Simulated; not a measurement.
SbMe2Br (C₂H₆BrSb). Total charge 0; singlet. Geometry relaxed at B3LYP-D4/def2-SVP.

| atom | x (Å) | y (Å) | z (Å) |
| --- | --- | --- | --- |
| Sb1 | -0.917 | -0.740 | 0.640 |
| C2 | 1.196 | -1.078 | 0.195 |
| H3 | 1.428 | -0.665 | -0.797 |
| H4 | 1.413 | -2.156 | 0.208 |
| H5 | 1.804 | -0.574 | 0.963 |
| C6 | -0.807 | 1.393 | 0.177 |
| H7 | -1.821 | 1.812 | 0.124 |
| H8 | -0.299 | 1.530 | -0.788 |
| H9 | -0.242 | 1.902 | 0.974 |
| Br10 | -1.754 | -1.425 | -1.694 |

In the def2 sets Sb takes a core potential; there is no spin–orbit coupling.

Question: Estimate the harmonic wavenumbers at RKS B3LYP-D4/def2-SVP (unscaled). Is this a minimum?

Answer: 105, 125, 133, 142, 183, 237, 500, 501, 723, 749, 762, 834, 1209, 1223, 1419, 1429, 1430, 1441, 3036, 3038, 3144, 3146, 3165, 3167 cm⁻¹. Yes, no mode is imaginary beyond noise. Zero-point energy 190.5 kJ/mol. Run time 1.7 min (4 threads of Arm Neoverse V1 on a shared host).
